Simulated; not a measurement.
Values are calculated unless marked as measured or tabulated.
Ionisation ladder of beryllium, from Be I to Be IV. Each ion is in the ground configuration listed by NIST, and IE = E(next ion) - E(this ion), with E = 0 for the bare nucleus. Code: a radial shooting solver on a logarithmic mesh with Libxc functionals. Model: scalar-relativistic Kohn-Sham, PBE, spin-polarised, spherical densities, finite nucleus; open shells are filled with parallel spins first; Fermi nuclear charge, rms radius 2.519 fm.

[
 {"species": "Be I", "configuration": "[He] 2s2", "E (hartree)": "-14.63287", "IE, Delta-SCF (eV)": "8.998", "<r> HOMO (bohr)": "2.60", "IE, NIST (eV)": "9.323", "kind": "exp.", "error (eV)": "-0.324"},
 {"species": "Be II", "configuration": "[He] 2s1", "E (hartree)": "-14.30219", "IE, Delta-SCF (eV)": "18.500", "<r> HOMO (bohr)": "2.25", "IE, NIST (eV)": "18.211", "kind": "exp.", "error (eV)": "+0.289"},
 {"species": "Be III", "configuration": "[He]", "E (hartree)": "-13.62232", "IE, Delta-SCF (eV)": "153.47", "<r> HOMO (bohr)": "0.417", "IE, NIST (eV)": "153.90", "kind": "theory", "error (eV)": "-0.4"},
 {"species": "Be IV", "configuration": "1s1", "E (hartree)": "-7.98248", "IE, Delta-SCF (eV)": "217.21", "<r> HOMO (bohr)": "0.378", "IE, NIST (eV)": "217.72", "kind": "theory", "error (eV)": "-0.5"}
]

Reference values: NIST Atomic Spectra Database (exp. = measured, semi-emp. = semi-empirical, theory = theoretical value adopted there). The ionisation energy per charge of the ion left behind rises most, in proportion, at Be III ([He]), from 9.250 to 51.156 eV.

Cost: 4 timed runs behind this took 0.03 to 0.07 s of wall time each, on one thread (processor not recorded).
